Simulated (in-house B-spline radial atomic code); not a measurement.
Inner levels of astatine as electrons are removed. A shift is the extra binding of the orbital against the neutral atom ([Xe] 4f14 5d10 6s2 6p5). Computed with a B-spline radial code for spherical atoms: non-relativistic Hartree-Fock, average of the configuration, point nuclei.

This level leaves out relativity, spin-orbit splitting included, which matters for heavy ions.

```
  ion  configuration  shift of 1s (eV)  radius of 1s (bohr)  Σ<r²> (bohr²)  change of density at nucleus (bohr⁻³)
At78+   [He] 2s2 2p3           8602.22             0.017759       0.026619                               -9331.17
At79+   [He] 2s2 2p2                 ?                    ?              ?                                      ?
At80+   [He] 2s2 2p1                 ?                    ?              ?                                      ?
At81+       [He] 2s2           10168.3             0.017731       0.012893                               -7548.62
At82+       [He] 2s1           10619.1              0.01773      0.0068251                               -30598.3
At83+            1s2           11072.5             0.017725     0.00083829                               -53991.1
At84+            1s1           12513.6             0.017647     0.00041522                                -246411
```

Q: Fill in the row of At79+.

A: shift of 1s (eV): 9120.17; radius of 1s (bohr): 0.01775; Σ<r²> (bohr²): 0.02195; change of density at nucleus (bohr⁻³): -8743.11.

Q: Fill in the row of At80+.

A: shift of 1s (eV): 9642.19; radius of 1s (bohr): 0.01774; Σ<r²> (bohr²): 0.017376; change of density at nucleus (bohr⁻³): -8148.93.

Timing: 8 timed runs behind this needed 0.01 to 0.1 s of wall time each (median 0.03 s), on one thread (processor not recorded).
